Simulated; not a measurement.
Results of a calculation; reference values are marked as such.
Problem. The mean radii <r> (bohr) of the occupied orbitals of an atom or ion are listed with their occupations. Level of theory: Dirac Kohn-Sham, LB94 model potential, spin-unpolarised, spherical densities, finite nucleus; Fermi nuclear charge, rms radius of each element as measured or else 0.836 A^(1/3) + 0.57 fm (a radial shooting solver on a logarithmic mesh with Libxc functionals).

| orbital | occ. | <r> |
|---|---|---|
| 1s1/2 | 2 | 0.01479 |
| 2s1/2 | 2 | 0.06139 |
| 2p1/2 | 2 | 0.04999 |
| 2p3/2 | 4 | 0.05956 |
| 3s1/2 | 2 | 0.1596 |
| 3p1/2 | 2 | 0.1503 |
| 3p3/2 | 4 | 0.1676 |
| 3d3/2 | 4 | 0.1450 |
| 3d5/2 | 6 | 0.1502 |
| 4s1/2 | 2 | 0.3503 |
| 4p1/2 | 2 | 0.3496 |
| 4p3/2 | 4 | 0.3851 |
| 4d3/2 | 4 | 0.3849 |
| 4d5/2 | 6 | 0.3959 |
| 4f5/2 | 6 | 0.3931 |
| 4f7/2 | 8 | 0.3988 |
| 5s1/2 | 2 | 0.7472 |
| 5p1/2 | 2 | 0.7849 |
| 5p3/2 | 4 | 0.8690 |
| 5d3/2 | 4 | 1.008 |
| 5d5/2 | 6 | 1.040 |
| 6s1/2 | 2 | 1.693 |
| 6p1/2 | 2 | 1.907 |
| 6p3/2 | 2 | 2.125 |

Name the element and its charge. Open shells, if any, fill j = l - 1/2 first.

Solution. Z = 87, francium, charge +3: Fr3+ in [Hg] 6p4. The 1s radius gives Z: for a bare nucleus <r> = (2 gamma + 1)/(2Z) with gamma = sqrt(1 - (Z/c)^2), 0.01463 bohr for Z = 87, and screening makes it slightly larger (0.01479 here). The occupations add up to 84, and the charge is Z minus that.

Time and hardware: the run behind this needed 0.27 s (wall time) on one thread (processor not recorded).
